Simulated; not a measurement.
`BCCO` + BH₃ → `BCB` + CH₃OH at 600 K and 1 bar (formal exchange of groups at a C–C bond).

Gas-phase electronic energies from the program, PBE0-D4/def2-TZVP geometries. CCSD(T)/CBS is the MP2 limit (def2-TZVPP, def2-QZVPP) plus CCSD(T) − MP2 in def2-TZVPP, frozen cores. This one scheme is used for every species. Each species was taken in one conformer, which may not be the lowest.

| species | CCSD(T)/CBS energy (Eh) | H − E (kJ/mol) | S (J/(mol·K)) |
| --- | --- | --- | --- |
| `BCCO` | -180.25388 | 290.2 | 390.4 |
| BH₃ | -26.55200 | 91.5 | 217.3 |
| `BCB` | -91.21084 | 222.9 | 350.8 |
| CH₃OH | -115.61712 | 163.6 | 277.3 |

H − E and S are ideal-gas, rigid-rotor, harmonic terms from PBE0-D4/def2-TZVP, for one conformer and one mirror image of each species. 1 Eh = 2625.50 kJ/mol, R = 8.31446 J/(mol·K).

Question: By hand: ΔE, ΔH, ΔS and ΔG.

Answer: ΔE = (-91.21084) + (-115.61712) − (-180.25388) − (-26.55200) = -0.02208 Eh = -58.0 kJ/mol. Δ(H − E) = 222.9 + 163.6 − 290.2 − 91.5 = 4.8, so ΔH = -53.2 kJ/mol. ΔS = 350.8 + 277.3 − 390.4 − 217.3 = 20.4 J/(mol·K). ΔG = -53.2 − 600 × (20.4)/1000 = -65.4 kJ/mol.

Question: By hand: the equilibrium constant, and the temperature at which ΔG would vanish if ΔH and ΔS stayed fixed.

Answer: log₁₀ K = −ΔG/(RT ln 10) = 5.7. ΔH and −TΔS have one sign here, so there is no such temperature.

ΔH outweighs TΔS. A doubt of 5 kJ/mol in ΔE shifts log₁₀ K by 0.4 here. Other conformers and mirror images would add mixing entropy, several J/(mol·K) or more a flexible species. These are equilibria of isolated gas molecules and say nothing of rates. Largest T1 diagnostic: 0.011 (customary marks: 0.02 for closed shells, 0.045 for open ones).

Wall-clock times of runs on species here (4 to 11 atoms): PBE0-D4/def2-TZVPP single point (4 runs), 0.45 to 1.9 s each; MP2/def2-QZVPP single point (2 runs), 12 to 15 s each; CCSD(T)/def2-TZVPP single point (4 runs), 0.85 to 72 s each; CCSD(T)/def2-QZVPP single point (2 runs), 4.6 to 87 s each. They ran on 2 threads of Arm Neoverse V1 or Intel Xeon 6975P-C (where recorded). Some hosts were shared, so the times are rough. The program was a development build.
